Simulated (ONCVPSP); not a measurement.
**U ONCV: all-electron and pseudo phase curves**

- Element: U (Z = 92)
- Generator: ONCVPSP 4.0.1
- Type: optimised norm-conserving Vanderbilt (ONCV)
- Functional: PBE
- Relativity: scalar-relativistic
- Frozen core: [Xe] 4f14 5d10
- Valence charge: 14
- Reference configuration: 5f3 6s2 6p6 6d1 7s1.5 7p0.5
- Partial waves: 6s+7s: rc 2.25 bohr, ncon 4, nbas 8, qcut 5.6 1/bohr, 3 projectors, debl 2.8 Ha; 6p+7p: rc 3.25 bohr, ncon 4, nbas 8, qcut 4.4 1/bohr, 2 projectors; 6d: rc 3.70 bohr, ncon 4, nbas 9, qcut 3.4 1/bohr, 3 projectors, debl 2.3 Ha; 5f: rc 1.55 bohr, ncon 3, nbas 8, qcut 12.4 1/bohr, 2 projectors, debl 3 Ha
- Local potential: polynomial inside 1.20 bohr (lpopt 5, dvloc0 0 Ha)
- Core correction: none

The phase is arctan(r·R′/R) of the radial function R(r), unwrapped; energies in Ha, scanned from -3 to 5 Ha. A pole is an energy at which the radial function vanishes at the test radius. The pseudo phase is shifted by a multiple of π to meet the all-electron one at the reference energy, and phase errors are pseudo minus all-electron; the curves can meet again beyond the range given. Levels narrower than the energy grid can be missing from the lists of poles. Where the grid stepped over a known ghost or core level, its pole and its step of π were put in at the level’s energy.

A narrow feature of the pseudo curve, probably an extra level, lies near 0.68 Ha in the d channel; the grid steps over it, so the window and error are not given (n/a).

```csv
channel,radius (bohr),reference energy (Ha),"poles, all-electron","poles, pseudo",unbroken range about the reference energy with phases within 0.05 rad,phase error 1 Ha above the reference energy (rad)
s,2.29,-0.17,"-1.49, 3.93","-1.49, 3.93",the whole range,+0.000
p,3.30,-0.05,"-0.82, 1.52","-1.76, -0.82, 1.51, 4.40",-1.8 to 2.4,-0.001
d,3.76,-0.11,"0.09, 1.82, 4.55","0.09, 1.82, 4.55",n/a,n/a
f,1.57,-0.15,1.10,1.10,the whole range,+0.000
```

Note: ghosts flagged at negative energy: s at -173.9 eV, p at -47.8 eV; GHOST(+) flagged for d at 113.9 eV. A true bound ghost makes a file unfit for plane-wave use.

Phases in the d channel:

```json
{"E (Ha)": "-2.98", "all-electron": "1.446", "pseudo": "1.446"}
{"E (Ha)": "-2.54", "all-electron": "1.434", "pseudo": "1.434"}
{"E (Ha)": "-2.10", "all-electron": "1.418", "pseudo": "1.418"}
{"E (Ha)": "-1.66", "all-electron": "1.393", "pseudo": "1.394"}
{"E (Ha)": "-1.22", "all-electron": "1.354", "pseudo": "1.354"}
{"E (Ha)": "-0.78", "all-electron": "1.267", "pseudo": "1.268"}
{"E (Ha)": "-0.34", "all-electron": "0.780", "pseudo": "0.782"}
{"E (Ha)": "0.10", "all-electron": "-1.581", "pseudo": "-1.580"}
{"E (Ha)": "0.54", "all-electron": "-2.134", "pseudo": "-2.119"}
{"E (Ha)": "0.98", "all-electron": "-4.340", "pseudo": "-4.331"}
{"E (Ha)": "1.42", "all-electron": "-4.622", "pseudo": "-4.621"}
{"E (Ha)": "1.86", "all-electron": "-4.720", "pseudo": "-4.720"}
{"E (Ha)": "2.30", "all-electron": "-4.812", "pseudo": "-4.812"}
{"E (Ha)": "2.74", "all-electron": "-5.077", "pseudo": "-5.074"}
{"E (Ha)": "3.18", "all-electron": "-7.434", "pseudo": "-7.426"}
{"E (Ha)": "3.62", "all-electron": "-7.733", "pseudo": "-7.732"}
{"E (Ha)": "4.06", "all-electron": "-7.807", "pseudo": "-7.807"}
{"E (Ha)": "4.50", "all-electron": "-7.850", "pseudo": "-7.850"}
{"E (Ha)": "4.94", "all-electron": "-7.888", "pseudo": "-7.888"}
```

The phases are scanned on a grid, which can step over a narrow ghost, so a range of agreement may be shorter than given.

Cost: the ONCVPSP run behind this took 7.1 s of wall time on one thread (processor not recorded).
